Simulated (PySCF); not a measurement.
# Radial density of Hs⁹¹⁺ (hassium, charge +91)

BHandHLYP, [Ne] 3s2 3p5, 2P determinant. Calculation: PySCF 2.14, in an uncontracted even-tempered set (16 s from 37 bohr⁻², ratio 2.5; 10 p from 48 bohr⁻², ratio 2.5; 4 d from 190 bohr⁻², ratio 2.7; 4 f from 280 bohr⁻², ratio 2.7); the non-relativistic Hamiltonian (point nucleus).

| r (bohr) | 4πr²ρ (e/bohr) | 4πr²(ρα − ρβ) |
| --- | --- | --- |
| 0.000218 | 0.5207 | 0.0000 |
| 0.000367 | 1.426 | 0.0000 |
| 0.000618 | 3.824 | 0.0000 |
| 0.00104 | 9.877 | 0.0002 |
| 0.00175 | 23.98 | 0.0013 |
| 0.00294 | 52.49 | 0.0092 |
| 0.00494 | 96.68 | 0.0591 |
| 0.00832 | 135.3 | 0.3252 |
| 0.0140 | 133.9 | 1.3599 |
| 0.0235 | 136.9 | 3.4166 |
| 0.0396 | 176.6 | 2.6091 |
| 0.0666 | 91.11 | 0.5555 |
| 0.112 | 74.92 | 9.9073 |
| 0.188 | 22.49 | 2.9809 |
| 0.317 | 0.2602 | 0.0289 |

A non-relativistic calculation at this Z misses sizeable relativistic shifts. Spin-orbit coupling, absent here, splits the open shell strongly.
